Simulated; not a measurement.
B(H)3(PH3) anion (BH6P), SMILES B.P (of its parts, which are bonded in the computed structure), charge -1, multiplicity 2.

Geometry optimised at B3LYP-D3(BJ)/def2-SVPD. The multiplicity is an assumed one; other spin states were not compared. The isomer is the one that the SMILES or the coordinates give; other isomers of the formula were not compared.

Two levels are set side by side: PBE/def2-TZVPD and CAM-B3LYP/def2-TZVPD. Energy differences of separate SCF runs at the same geometry; the states with an electron removed or added have multiplicity 1. Differences are taken from unrounded values.

```
quantity                         CAM-B3LYP
-------------------------------  ---------
vertical ionisation energy (eV)       1.63
```

**Question.** What does PBE give, and how far is it from CAM-B3LYP? (Estimate from the structure and the level; the computed values follow.)

**Answer.** 
| quantity | PBE | PBE minus CAM-B3LYP |
|---|---|---|
| vertical ionisation energy (eV) | 1.52 | -0.11 |
